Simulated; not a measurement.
Reactions of `C[SiH2]OCO`.

Gas-phase electronic energies from the program, PBE0-D4/def2-TZVP geometries. CCSD(T)/CBS is the MP2 limit (def2-TZVPP, def2-QZVPP) plus CCSD(T) − MP2 in def2-TZVPP, frozen cores. This one scheme is used for every species. Double bonds are as drawn, so ΔE can hold a change between cis and trans. Functionals use def2-TZVPP. Elements past krypton have def2 core potentials. For Br, Se, W outer-core shells are correlated without core-valence functions, which leaves a few kJ/mol of doubt a bond. Scalar relativity is left out up to krypton. One conformer a species, not always the lowest.

```json
{"reaction": "`C[SiH2]OCO` + `CCBS` → `CCBSC` + `OCO[SiH3]`", "HF/CBS(def2) (kJ/mol)": "64", "ωB97M-V (kJ/mol)": "67", "CCSD(T)/CBS(def2) (kJ/mol)": "65"}
{"reaction": "`C[SiH2]OCO` + `NCCS` → `N[SiH2]OCO` + `CCCS`", "HF/CBS(def2) (kJ/mol)": "-92", "ωB97M-V (kJ/mol)": "-85", "CCSD(T)/CBS(def2) (kJ/mol)": "-88"}
{"reaction": "`C[SiH2]OCO` → `C[SiH2]C(O)O`", "HF/CBS(def2) (kJ/mol)": "141", "ωB97M-V (kJ/mol)": "115", "CCSD(T)/CBS(def2) (kJ/mol)": "117"}
{"reaction": "`C[SiH2]OCO` + `BOC(C)=O` → `C[SiH2]OC(C)=O` + `BOCO`", "HF/CBS(def2) (kJ/mol)": "-24", "ωB97M-V (kJ/mol)": "-29", "CCSD(T)/CBS(def2) (kJ/mol)": "-29"}
{"reaction": "`C[SiH2]OCO` → `OC(O)C[SiH3]`", "HF/CBS(def2) (kJ/mol)": "138", "ωB97M-V (kJ/mol)": "116", "CCSD(T)/CBS(def2) (kJ/mol)": "117"}
{"reaction": "`C[SiH2]OCO` + `BBr` → `C[SiH2]BBr` + `OCO`", "HF/CBS(def2) (kJ/mol)": "129", "ωB97M-V (kJ/mol)": "109", "CCSD(T)/CBS(def2) (kJ/mol)": "105"}
{"reaction": "`C[SiH2]OCO` + `C=C[Se]CC` → `CC[Se][SiH2]C` + `C=COCO`", "HF/CBS(def2) (kJ/mol)": "56", "ωB97M-V (kJ/mol)": "52", "CCSD(T)/CBS(def2) (kJ/mol)": "56"}
{"reaction": "`C[SiH2]OCO` + `OC(F)(F)F` → `C[SiH2]OC(F)(F)F` + `OCO`", "HF/CBS(def2) (kJ/mol)": "-5", "ωB97M-V (kJ/mol)": "-6", "CCSD(T)/CBS(def2) (kJ/mol)": "-6"}
{"reaction": "`C[SiH2]OCO` + `[O]=[W]([OH])(=[S])[Cl]` → `OCO[SiH2]O` + `[CH3][W](=[O])(=[S])[Cl]`", "HF/CBS(def2) (kJ/mol)": "-10", "ωB97M-V (kJ/mol)": "-2", "CCSD(T)/CBS(def2) (kJ/mol)": "-9"}
{"reaction": "`C[SiH2]OCO` + `N/C=C/C=O` → `CN/C=C/C=O` + `OCO[SiH3]`", "HF/CBS(def2) (kJ/mol)": "75", "ωB97M-V (kJ/mol)": "87", "CCSD(T)/CBS(def2) (kJ/mol)": "85"}
```

Largest T1 diagnostic: 0.023, for `[CH3][W](=[O])(=[S])[Cl]`.

Wall-clock times of runs on species here (4 to 15 atoms): PBE0-D4/def2-TZVPP single point (25 runs), 1 to 9.5 s each on 2 to 4 threads, plus one NVIDIA H100 GPU for 4 of the runs; wB97M-V/def2-TZVPP single point (25 runs), 3.2 to 26 s each on 2 to 4 threads, plus one NVIDIA H100 GPU for 4 of the runs; PBE0-D4/def2-TZVP relaxation (25 runs), 6 s to 2.6 min each on 2 to 4 threads, plus one NVIDIA H100 GPU for 4 of the runs; PBE0-D4/def2-TZVP vibrational analysis (12 runs), 18 s to 4.3 min each on 2 to 4 threads. They ran on various AMD EPYC, Arm Neoverse and Intel Xeon processors (where recorded). Some hosts and some GPUs were shared, so the times are rough. The program was a development build.
